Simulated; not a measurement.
Basis sets compared for SiH2Me(nBu) (C₅H₁₄Si). Charge 0, multiplicity 1. Geometry PBE-D4/def2-SVP. The program on 4 threads of Intel Xeon on a shared host; times are rough, and most runs start from earlier orbitals.

```xyz
20

Si   -0.706   -1.972    0.176
H     0.352   -2.866    0.779
H    -1.785   -1.792    1.217
C    -1.436   -2.796   -1.364
H    -0.654   -2.957   -2.134
H    -2.232   -2.166   -1.810
H    -1.879   -3.782   -1.118
C     0.057   -0.284   -0.238
C     0.689    0.443    0.960
C     1.353    1.787    0.620
C     0.387    2.865    0.122
H     0.819   -0.441   -1.035
H    -0.741    0.337   -0.703
H    -0.086    0.610    1.743
H     1.448   -0.220    1.431
H     1.882    2.160    1.524
H     2.145    1.615   -0.143
H     0.913    3.822   -0.072
H    -0.114    2.570   -0.823
H    -0.409    3.067    0.869
```

Binding counts from free atoms (Si triplet, H doublet, C triplet) in the same basis, without a counterpoise term.

```
                level  functions  energy (Eh)  HOMO (eV)  LUMO (eV)  binding per atom (eV)  wall time
LDA (SPW92)/def2-TZVP        276    -485.4622      -6.98      -0.07                   4.40      4.1 s
      PBE-D4/def2-SVP        158    -487.7961      -6.84       0.66                   3.99      3.1 s
     PBE-D4/def2-TZVP        276    -488.1132      -6.87       0.15                   3.97        6 s
     PBE0-D4/def2-SVP        158    -487.8746      -8.14       1.50                   3.97      4.7 s
    PBE0-D4/def2-TZVP        276    -488.1840      -8.12       0.94                   3.94        9 s
```

(1) Estimate the rows for LDA (SPW92)/def2-TZVPD, PBE-D4/def2-TZVPD, PBE0-D4/def2-TZVPD.

## Answers

(1) 
```json
{"level": "LDA (SPW92)/def2-TZVPD", "functions": "354", "energy (Eh)": "-485.4634", "HOMO (eV)": "-6.98", "LUMO (eV)": "-0.47", "binding per atom (eV)": "4.40", "wall time": "6.5 s"}
{"level": "PBE-D4/def2-TZVPD", "functions": "354", "energy (Eh)": "-488.1141", "HOMO (eV)": "-6.88", "LUMO (eV)": "-0.37", "binding per atom (eV)": "3.97", "wall time": "10 s"}
{"level": "PBE0-D4/def2-TZVPD", "functions": "354", "energy (Eh)": "-488.1847", "HOMO (eV)": "-8.13", "LUMO (eV)": "0.27", "binding per atom (eV)": "3.94", "wall time": "16 s"}
```
